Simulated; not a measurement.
A set of 12 reactions (redistribution), with CCSD(T)/CBS values in kJ/mol:

| reaction | ΔE |
| --- | --- |
| `[NH2][SnH]([OH])[F]` + `B[SiH](C)[SiH3]` → `[CH3][SnH]([NH2])[F]` + `B[SiH](O)[SiH3]` | -39.2 |
| `FB(Cl)O[SiH3]` + `[NH2][Ga]([NH2])[SH]` → `NB(Cl)O[SiH3]` + `[NH2][Ga]([F])[SH]` | -23.0 |
| `NB(Cl)Br` + `[CH3][In]([NH2])[OH]` → `NB(N)Br` + `[CH3][In]([OH])[Cl]` | -121.2 |
| `[SiH3]C[SiH2][SeH]` + `COC1[SiH2][SiH2]1` → `CO[SiH2][SeH]` + `[SiH3]CC1[SiH2][SiH2]1` | -131.3 |
| `[F][Sn]([F])([F])[F]` + `N[SiH2]I` → `[F][Sn]([F])([F])[I]` + `N[SiH2]F` | -135.3 |
| `C=C([SeH])B[SiH3]` + `[CH3][GeH]([F])[Cl]` → `[CH3][GeH]([Cl])[SeH]` + `C=C(F)B[SiH3]` | 39.1 |
| `C=CN[SiH2]C` + `O[CH2][GaH2]` → `C[SiH2]O` + `C=CN[CH2][GaH2]` | -120.8 |
| `C[SiH2][AlH][SnH3]` + `[SiH3]/C=C/[SiH3]` → `C[SiH2]/C=C/[SiH3]` + `[SiH3][AlH][SnH3]` | -6.9 |
| `[CH3][Zr]([NH2])([OH])[F]` + `CO[Si]Br` → `C[O][Zr]([CH3])([NH2])[OH]` + `F[Si]Br` | 23.3 |
| `C[O][GeH]([NH2])[Cl]` + `C=[CH][Sn]([F])([F])[F]` → `C=[CH][GeH]([NH2])[Cl]` + `C[O][Sn]([F])([F])[F]` | 28.5 |
| `C=C(F)B(O)F` + `CBF` → `OB(F)F` + `C=C(F)BC` | -0.2 |
| `OC[SiH2]O[SiH3]` + `O=CO[SiH2][SiH3]` → `[SiH3]O[SiH2][SiH3]` + `O=CO[SiH2]CO` | 8.1 |

Gas-phase electronic energies from the program, PBE0-D4/def2-TZVP geometries. CCSD(T)/CBS is the MP2 limit (def2-TZVPP, def2-QZVPP) plus CCSD(T) − MP2 in def2-TZVPP, frozen cores. This one scheme is used for every species. Double bonds are as drawn, so ΔE can hold a change between cis and trans. Functionals use def2-TZVPP. B3LYP here is the variant with VWN-RPA as its local correlation; programs differ in this. Elements past krypton have def2 core potentials. For Br, Ga, Ge, I, In, Se, Sn, Zr outer-core shells are correlated without core-valence functions, which leaves a few kJ/mol of doubt a bond. Scalar relativity is left out up to krypton. One conformer a species, not always the lowest.

Give the mean, mean absolute and largest difference (level minus CCSD(T)/CBS, kJ/mol) for: PBE0-D4, ωB97X-V, ωB97M-V, B2PLYP, r2SCAN, PBE0, B3LYP, HF/def2-TZVPP, SCS-MP2/def2-TZVPP, CCSD/def2-TZVPP, MP2/def2-QZVPP, SCS-MP2/def2-QZVPP, HF/CBS(def2), CCSD/CBS(def2). (An estimate is asked.)

The program gave:
| level | mean | mean absolute | largest |
| --- | --- | --- | --- |
| PBE0-D4 | 0.2 | 5.2 | -12.9 |
| ωB97X-V | 1.1 | 4.9 | -8.9 |
| ωB97M-V | 0.2 | 4.1 | -10.4 |
| B2PLYP | -0.4 | 2.9 | 7.1 |
| r2SCAN | -0.3 | 5.4 | -9.7 |
| PBE0 | 0.0 | 5.6 | -14.8 |
| B3LYP | -0.5 | 6.2 | 18.2 |
| HF/def2-TZVPP | -3.4 | 11.3 | 37.0 |
| SCS-MP2/def2-TZVPP | 0.5 | 2.5 | 6.8 |
| CCSD/def2-TZVPP | -0.1 | 2.4 | 7.1 |
| MP2/def2-QZVPP | -0.6 | 3.0 | -10.2 |
| SCS-MP2/def2-QZVPP | 0.2 | 2.3 | 8.0 |
| HF/CBS(def2) | -3.4 | 11.2 | 38.5 |
| CCSD/CBS(def2) | -0.7 | 2.2 | 7.7 |

The largest T1 diagnostic in the set is 0.016, for `[CH3][Zr]([NH2])([OH])[F]` (customary mark 0.02).

CCSD(T)/CBS is a level of theory with its own doubt, and the functionals carry their triple-zeta basis error, so these figures describe this set and don't rank the functionals.

Wall-clock times of runs on species here (3 to 15 atoms): PBE0-D4/def2-TZVPP single point (48 runs), 0.75 to 6 s each on 2 to 4 threads, plus one NVIDIA H100 GPU for 4 of the runs; B97M-V/def2-TZVPP single point (38 runs), 1.9 to 19 s each on 2 to 4 threads, plus one NVIDIA H100 GPU for one of the runs; wB97M-V/def2-TZVPP single point (48 runs), 2.3 to 21 s each on 2 to 4 threads, plus one NVIDIA H100 GPU for 4 of the runs; PBE0-D4/def2-TZVP relaxation (48 runs), 6.5 s to 4.3 min each on 2 to 4 threads, plus one NVIDIA H100 GPU for 6 of the runs; CCSD(T)/def2-QZVPP single point (8 runs), 12 s to 1.9 min each on 2 to 4 threads, plus one NVIDIA H100 GPU for 6 of the runs; PBE0-D4/def2-TZVP vibrational analysis (38 runs), 11 s to 4.6 min each on 2 to 4 threads, plus one NVIDIA H100 GPU for 2 of the runs. They ran on various AMD EPYC, Arm Neoverse and Intel Xeon processors (where recorded). Some hosts and some GPUs were shared, and the program was a development build.
